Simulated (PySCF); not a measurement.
These are PBE-D3(BJ)/def2-TZVP // TPSS-D3(BJ)/def2-SVP (PySCF) values and carry that method's errors. All species are isolated molecules in the gas phase. One relaxed conformer stands for a flexible species; it need not be the lowest. 

Reference species: [Ta(OH)5] (neutral, multiplicity 1).

The HOMO–LUMO gap is 5.11 eV. The mean distance from the central atom to its bonded neighbours is 1.938 Å, the charge on the central atom (Mulliken) is 1.32 e and the coordination number is 5.

After one change: the HOMO–LUMO gap drops by 2.04 eV; the mean distance from the central atom to its bonded neighbours rises by 0.205 Å; the charge on the central atom (Mulliken) falls by 0.26 e; the coordination number hardly moves.

Task: What was changed between the two runs? The new species is one of these.
A. [Ta(OH)(CH3)4]
B. [Ta(OH)3(CH3)2]
C. [Ta(OH)2(CH3)3]

Result: A, [Ta(OH)(CH3)4]
